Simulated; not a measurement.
Reaction (substitution at a C–Al bond): `[CH3][AlH][S]CF` + `O[Si](O)(F)F` → `CO[Si](O)(F)F` + `FC[S][AlH2]`

Calculated with an electronic-structure code (gas phase, PBE0-D4/def2-TZVP geometries, no zero-point term in ΔE). CCSD(T)/CBS is the MP2 limit (def2-TZVPP, def2-QZVPP) plus CCSD(T) − MP2 in def2-TZVPP, frozen cores. DFT in def2-TZVPP. B3LYP here is the variant with VWN-RPA as its local correlation; programs differ in this. One conformer a species, not always the lowest. Close contacts that the SMILES don't draw, and that count in the energies: Al···F 2.00 Å in `FC[S][AlH2]`.

`[CH3][AlH][S]CF`:

```xyz
11

C     2.237    0.095    1.041
Al    0.501    0.424    0.234
S    -0.910   -1.238    0.024
C    -2.207   -0.425   -0.939
F    -1.924   -0.448   -2.284
H     3.039    0.303    0.326
H     2.351   -0.936    1.381
H     2.402    0.756    1.898
H    -0.031    1.831   -0.268
H    -3.133   -0.979   -0.776
H    -2.325    0.617   -0.637
```

`O[Si](O)(F)F`:

```xyz
7

O    -1.382    0.510    0.347
Si    0.041   -0.042   -0.162
O     1.007   -0.132    1.122
F    -0.078   -1.460   -0.854
F     0.624    0.910   -1.284
H    -1.954    0.960   -0.275
H     1.741   -0.746    1.107
```

`CO[Si](O)(F)F`:

Z-matrix (Å, degrees):
```
C
O 1 1.416
H 1 1.094 2 111.2
H 1 1.093 2 110.8 3 -121.6
H 1 1.090 2 107.9 3 119.4
Si 2 1.609 1 126.0 3 51.5
F 6 1.583 2 109.4 1 -49.7
O 6 1.610 2 110.4 1 -173.4
F 6 1.576 2 112.3 1 66.9
H 8 0.957 6 118.5 2 37.0
```

`FC[S][AlH2]`:

Z-matrix (Å, degrees):
```
C
S 1 1.779
F 1 1.478 2 106.4
H 1 1.088 2 114.1 3 -114.6
H 1 1.089 2 114.9 3 113.8
Al 2 2.270 1 79.5 3 -12.7
H 6 1.580 2 117.1 1 112.9
H 6 1.582 2 117.3 1 -86.7
```

(1) Is it downhill or uphill in electronic energy at CCSD(T)/CBS, and by how much? (Best estimate.)

(2) What do these levels give: PBE-D4, r2SCAN-D4, PBE0-D4, B3LYP-D4, ωB97X-V, PBE, PBE0, CCSD/def2-TZVPP, CCSD(T)/def2-TZVPP, SCS-MP2/def2-QZVPP, HF/CBS(def2), MP2/CBS(def2)? (Estimate.)

Largest T1 diagnostic among the species: 0.012.

## Answers

(1) The calculation gave: Uphill: ΔE = +22.3 kcal/mol.

(2) Computed: PBE-D4 23.8, r2SCAN-D4 22.8, PBE0-D4 23.5, B3LYP-D4 21.8, ωB97X-V 20.2, PBE 24.3, PBE0 23.9, CCSD/def2-TZVPP 21.3, CCSD(T)/def2-TZVPP 21.4, SCS-MP2/def2-QZVPP 21.5, HF/CBS(def2) 19.0, MP2/CBS(def2) 24.0 kcal/mol.

In def2-TZVPP, CCSD(T) changes the Hartree–Fock value by +2.0 kcal/mol (the triples alone add +0.0 kcal/mol) and MP2 changes it by +3.8 kcal/mol. The D4 term adds −0.7 kcal/mol with B3LYP and −0.4 kcal/mol with PBE0; it sums over pairs of atoms, weighted by their polarisabilities, and B3LYP, whose exchange is more repulsive, gets the larger term.

Wall times of runs on species here (7 to 11 atoms): PBE-D4/def2-TZVPP single point (4 runs), 1.1 to 2.9 s each; B3LYP-D4/def2-TZVPP single point (4 runs), 1.9 to 4.9 s each; r2SCAN-D4/def2-TZVPP single point (4 runs), 1.9 to 6 s each; MP2/def2-QZVPP single point (4 runs), 7 to 21 s each; PBE0-D4/def2-TZVP relaxation (4 runs), 13 to 42 s each; CCSD(T)/def2-TZVPP single point (4 runs), 21 s to 3.2 min each. They ran on 2 to 4 threads of various AMD EPYC and Arm Neoverse processors (where recorded). Some hosts were shared, and the program was a development build.
